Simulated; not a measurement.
Reaction (ligand exchange at a Ge–C bond): `[OH][GeH2][C]1=CN1` + HI → `[OH][GeH2][I]` + `C1=CN1`

Program: an electronic-structure code. Geometries: PBE0-D4/def2-TZVP. ΔE: electronic, gas phase. CBS: MP2 limit from def2 TZ/QZ plus the TZ coupled-cluster correction, frozen cores. Functionals use def2-TZVPP. def2 core potentials past Kr. For Ge, I outer-core shells are correlated without core-valence functions, which leaves a few kJ/mol of doubt a bond. Scalar relativity is left out up to krypton. Each species was taken in one conformer, which may not be the lowest.

CCSD(T)/CBS gives -0.74 eV.

Problem. Another level gave -0.70 eV. Which?
A. MP2/def2-TZVPP
B. B2PLYP/def2-TZVPP
C. CCSD(T)/def2-TZVPP
D. PBE0/def2-TZVPP

Solution. A. MP2/def2-TZVPP -0.70, CCSD(T)/def2-TZVPP -0.65, PBE0 -0.81, B2PLYP -0.75 eV.

Largest T1 diagnostic among the species: 0.012.

In def2-TZVPP, CCSD(T) changes the Hartree–Fock value by +0.18 eV (the triples alone add +0.02 eV) and MP2 changes it by +0.13 eV.

CCSD(T)/CBS has its own doubt, a few kJ/mol and more with outer-core shells, so smaller differences from it don't rank the levels.

Wall times of runs on species here (2 to 10 atoms): PBE0-D4/def2-TZVPP single point (4 runs), 0.35 to 5.5 s each; CCSD(T)/def2-TZVPP single point (4 runs), 0.8 s to 3.6 min each. They ran on 2 to 4 threads of Arm Neoverse V1 or Arm Neoverse V2 (where recorded). Some hosts were shared with other jobs. The program was a development build.
